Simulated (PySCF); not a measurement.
The PySCF input:
```python
from pyscf import gto, scf, solvent

mol = gto.M(
    atom='''
B     0.24907311    0.18652061    0.29945108
C     0.51533414    1.59577966    0.98336137
H     1.29932840    1.54043026    1.73274931
H    -0.38249355    1.97487358    1.46587421
H     0.80789007    2.34120350    0.24757625
C    -0.85685568   -0.01715950   -0.84238261
C    -1.65087982    1.22463662   -1.24481803
H    -1.56286402   -0.79002525   -0.51969050
H    -0.37330441   -0.42394892   -1.73714513
H    -0.98623378    1.99783083   -1.62203779
H    -2.18937328    1.62757540   -0.39068483
H    -2.37477369    0.98798943   -2.02328305
O     1.00914139   -0.82599734    0.73765029
C     0.93701126   -2.14905557    0.26934258
H     1.15585706   -2.19814145   -0.80078071
H     1.67671236   -2.73626202    0.81552816
H    -0.05690120   -2.57135696    0.44041657
''',
    basis='6-31g',
    verbose=4,
)

mf = scf.RHF(mol)
mf.kernel()
```

What does this run give for the HOMO-LUMO gap, number of basis functions, HOMO energy, dipole moment, total energy, Mulliken (on the basis functions themselves) charges in atom order?


| Item | Value |
|---|---|
| HOMO-LUMO gap | 15.94 eV |
| number of basis functions | 76 |
| HOMO energy | -10.98 eV |
| dipole moment | 1.94 D |
| total energy | -514.742733 Ry |
| Mulliken (on the basis functions themselves) charges in atom order | B1 0.96, C2 -0.76, H3 0.17, H4 0.15, H5 0.15, C6 -0.61, C7 -0.44, H8 0.16, H9 0.16, H10 0.15, H11 0.15, H12 0.15, O13 -0.74, C14 -0.12, H15 0.15, H16 0.18, H17 0.15 |
